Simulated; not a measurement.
These are the program with PBE-D3(BJ)/def2-TZVP // B3LYP-D3(BJ)/def2-SVP values and carry that method's errors. Isolated molecules, 0 K electronic values unless said otherwise. One relaxed conformer stands for a flexible species; it need not be the lowest.

Reference species (SMILES): `[OH][Ge]([OH])([CH2]C=C)[OH]` (neutral, multiplicity 1).

- vertical ionisation energy (Delta-SCF): 8.93 eV
- LUMO: -1.11 eV
- HOMO–LUMO gap: 5.06 eV

After one change: the vertical ionisation energy (Delta-SCF) rises by 0.10 eV; the LUMO rises by 0.34 eV; the HOMO–LUMO gap goes up to 5.65 eV.

Q: What was changed between the two runs? The new species is one of these.
(A) `C=[CH][Ge]([OH])([OH])[OH]`
(B) `[OH][Ge]([OH])([OH])[CH2]C(F)(F)F`
(C) `C[C](C)(C)[Ge]([OH])([OH])[OH]`
(D) `[CH3][Ge]([OH])([OH])[OH]`

A: C, `C[C](C)(C)[Ge]([OH])([OH])[OH]`
